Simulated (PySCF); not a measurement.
**`InChI=1S/C6H4ClF/c7-5-1-3-6(8)4-2-5/h1-4H`**

Geometry:
```json
{"atom": "F1", "x (Å)": "-2.027", "y (Å)": "0.192", "z (Å)": "-0.041"}
{"atom": "C2", "x (Å)": "-0.698", "y (Å)": "0.131", "z (Å)": "-0.007"}
{"atom": "C3", "x (Å)": "0.035", "y (Å)": "1.312", "z (Å)": "0.028"}
{"atom": "C4", "x (Å)": "1.425", "y (Å)": "1.249", "z (Å)": "0.063"}
{"atom": "C5", "x (Å)": "2.060", "y (Å)": "0.007", "z (Å)": "0.063"}
{"atom": "Cl6", "x (Å)": "3.790", "y (Å)": "-0.071", "z (Å)": "0.108"}
{"atom": "C7", "x (Å)": "1.317", "y (Å)": "-1.173", "z (Å)": "0.028"}
{"atom": "C8", "x (Å)": "-0.074", "y (Å)": "-1.110", "z (Å)": "-0.007"}
{"atom": "H9", "x (Å)": "-0.490", "y (Å)": "2.269", "z (Å)": "0.027"}
{"atom": "H10", "x (Å)": "2.022", "y (Å)": "2.162", "z (Å)": "0.091"}
{"atom": "H11", "x (Å)": "1.829", "y (Å)": "-2.136", "z (Å)": "0.029"}
{"atom": "H12", "x (Å)": "-0.681", "y (Å)": "-2.016", "z (Å)": "-0.035"}
```

Method used: quadratic response CAM-B3LYP/aug-cc-pVDZ first hyperpolarisability, Taylor convention, gas phase (PySCF 2.14.0). Geometry: PBE0-D3(BJ)/def2-SVP.

Problem. Give the tensor of the static β(0;0,0) in the axes of these coordinates.

Solution. In au, Taylor convention; rows are the first index (the induced dipole):
|  | xx | yy | zz | xy | xz | yz |
| --- | --- | --- | --- | --- | --- | --- |
| x | -56.7 | +9.1 | -10.3 | +3.4 | -0.9 | +0.3 |
| y | +3.4 | -1.2 | +0.5 | +9.1 | +0.3 | +0.2 |
| z | -0.9 | +0.2 | -0.8 | +0.3 | -10.3 | +0.5 |

Norm of βᵢ = ⅓ Σⱼ (βᵢⱼⱼ + βⱼᵢⱼ + βⱼⱼᵢ): 58.0 au, hyper-Rayleigh value 24.9 au.

The PySCF run behind this (12 atoms in its input) took 33 s of wall time on one thread of Arm Neoverse V2, with a peak memory of 0.89 GiB. The host was shared with other jobs, which can slow a run.
